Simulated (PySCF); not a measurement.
Work out the structure from these simulated measurements.

Formula: C7H9N.

| Property | Result |
| --- | --- |
| Polarisability | 77.9 au [PBE0/def2-SVPD] |
| Dipole | 4.38 D [PBE0/def2-SVPD] |
| UV, first state | lowest singlet excitation: 7.61 eV (163 nm, f = 0.013) [TDDFT PBE0/def2-SVPD] |
| NMR, other nuclei | isotropic shieldings of nuclei other than C and H, by class: -31 (1 N) ppm [GIAO PBE0/pcSseg-1] |
| Rotational structure | rotational constants A, B, C: 5.542, 1.437, 1.281 GHz [GFN2-xTB] |
| 1H NMR | chemical shifts (computed TMS as zero) by class: 2.27 (2 H), 2.19 (2 H), 2.17 (1 H), 1.37 (2 H), 0.48 (1 H), -0.17 (1 H) ppm [GIAO PBE0/pcSseg-1] |
| 13C NMR | chemical shifts (computed TMS as zero) by class: 127.0 (1 C), 38.5 (2 C), 23.4 (1 C), 20.9 (2 C), 8.8 (1 C) ppm [GIAO PBE0/pcSseg-1] |
| Triplet | lowest triplet excitation (Tamm–Dancoff): 6.45 eV [TDA PBE0/def2-SVPD] |

Electronic properties: PySCF, gas phase, density fitting. Levels stand in brackets. NMR shifts are as computed; neighbouring signals can stand in another order in a measured spectrum. The structure is a single GFN2-xTB conformer in the gas phase; no vibrational or solvent corrections. Each NMR value is the plain mean over a class of atoms that symmetry, rotation or inversion makes alike.

Q: What is the compound? Reason from the data.

A: Numbering: `[N:1]#[C:2][C@H:3]1[CH2:4][C@@H:5]2[CH2:6][C@@H:7]2[CH2:8]1`. Its formula, C7H9N, gives 4 degrees of unsaturation: 2 rings and 2 π bonds in the structure found. 7 carbons fall into 5 classes; from least to most shielded: nitrile carbon [C2] (127.0 ppm), ring CH2 carbon [C4/C8] (38.5 ppm, 2 C), sp3 carbon next to a nitrile [C3] (23.4 ppm), sp3 carbon at a ring junction [C5/C7] (20.9 ppm, 2 C), three-membered-ring carbon [C6] (8.8 ppm). Hydrogen classes from least to most shielded: 2 H on 2 ring CH2 carbons, C4/C8 (2.27 ppm), 2 H on 2 ring CH2 carbons, C4/C8 (2.19 ppm), 1 H on an sp3 carbon next to a nitrile, C3 (2.17 ppm), 2 H on 2 like atoms (sp3 carbon at a ring junction), C5/C7 (1.37 ppm), 1 H on a three-membered-ring carbon, C6 (0.48 ppm), 1 H on a three-membered-ring carbon, C6 (-0.17 ppm). The other shieldings belong to: -31 ppm, nitrile nitrogen [N1]. The optimised geometry has point group Cs and is an asymmetric top. Structure: `N#C[C@H]1C[C@@H]2C[C@@H]2C1`. Computed isomers that give other values at the same levels: `CCc1cccnc1` (rotational constant A: 4.684 GHz; this holds for the one conformer computed); `C=NC1=CCC=CC1` (13C chemical shifts (computed TMS as zero) by class: 155.7 (1 C), 148.2 (1 C), 131.7 (1 C), 131.2 (1 C), 107.9 (1 C), 34.0 (1 C), 31.7 (1 C) ppm); `Cc1cccc(C)n1` (rotational constant A: 3.562 GHz; this holds for the one conformer computed). The assignments are read from this structure; whether some other isomer fits the data as well wasn't checked.

Time and hardware: 5 timed runs behind this (inputs of 17 atoms) needed 29 to 91 s of wall time each (median 46 s), on one thread of Arm Neoverse V1 or Arm Neoverse V2 (where recorded). Of these: PBE0/pcSseg-1 NMR shielding (2 runs), 29 to 31 s each; TDDFT PBE0/def2-SVPD, 54 s. Each time covers all that its run computed. Some hosts were shared, so the times are rough.
